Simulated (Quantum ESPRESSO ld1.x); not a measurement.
Values are calculated unless marked as measured or tabulated.
Question: The aim is the curium ion Cm2+ in [Rn] 5f8. This ld1.x (Quantum ESPRESSO 7.5) run was made with `OMP_NUM_THREADS=1 ld1.x < ld1.in > ld1.out`. Can the result be used? Name any fault.

```
 &input
    zed=96.0,
    iswitch=1,
    rel=0,
    dft='PBE',
    config='[Rn] 5f8 7d-1',
    verbosity='high',
    prefix='ld1',
    max_out_wfc=37,
    file_charge='ld1.rho',
 /
```

Output (excerpt):

```
     Program LD1 v.7.5 starts

     --------------------------- All-electron run ----------------------------

     atomic number is 96.00
     dft =PBE   lsd =0 sic =0 latt =0  beta=0.20 tr2=1.0E-14
     Exchange-correlation= PBE
                           (   1   4   3   4   0   0   0)
     mesh =2023 r(mesh) = 100.65027 a.u. xmin = -7.00 dx = 0.00800
     1 Ry =  13.60569312 eV

     n l     nl                  e(Ry)          e(Ha)          e(eV)
     1 0     1S 1( 2.00)   -8066.871940007   -4033.435970003-109755.3840782
     2 0     2S 1( 2.00)   -1411.791009185    -705.895504592 -19208.3952248
     2 1     2P 1( 6.00)   -1367.955684770    -683.977842385 -18611.9852528
     3 0     3S 1( 2.00)    -361.170212695    -180.585106348  -4913.9710791
     3 1     3P 1( 6.00)    -339.526808116    -169.763404058  -4619.4975583
     4 0     4S 1( 2.00)     -93.551664576     -46.775832288  -1272.8352394
     4 1     4P 1( 6.00)     -83.406348659     -41.703174330  -1134.8011844
     3 2     3D 1(10.00)    -299.091460375    -149.545730187  -4069.3466256
     5 0     5S 1( 2.00)     -20.941445608     -10.470722804   -284.9228825
     5 1     5P 1( 6.00)     -16.907835210      -8.453917605   -230.0428172
     4 2     4D 1(10.00)     -64.449433027     -32.224716513   -876.8792077
     6 0     6S 1( 2.00)      -3.596709628      -1.798354814    -48.9357274
     5 2     5D 1(10.00)      -9.803515776      -4.901757888   -133.3836272
     4 3     4F 1(14.00)     -38.059199632     -19.029599816   -517.8217907
     6 1     6P 1( 6.00)      -2.504236402      -1.252118201    -34.0718720
     5 3     5F 1( 8.00)      -1.667298821      -0.833649410    -22.6847561

     final scf error:  9.5E-15 reached in  30 iterations

     Etot =  -56793.394743 Ry,  -28396.697371 Ha, -772713.500286 eV

     Ekin =   56782.428183 Ry,   28391.214091 Ha,  772564.292635 eV
     Encl = -134670.326635 Ry,  -67335.163318 Ha,-1832283.136975 eV
     Eh   =   22027.908469 Ry,   11013.954235 Ha,  299704.962773 eV
     Exc  =    -933.404760 Ry,    -466.702380 Ha,  -12699.618719 eV
```

Answer: Yes, it can be used (harmless). The line at issue: config='[Rn] 5f8 7d-1'. A negative occupation marks a state as unused; the result equals that of the sound run.

Of two timed runs behind this, the shorter took 0.86 s of wall time and the longer 1.2 s, on one thread of Intel Xeon at 2.6 GHz. The hosts were shared, so the times are rough.
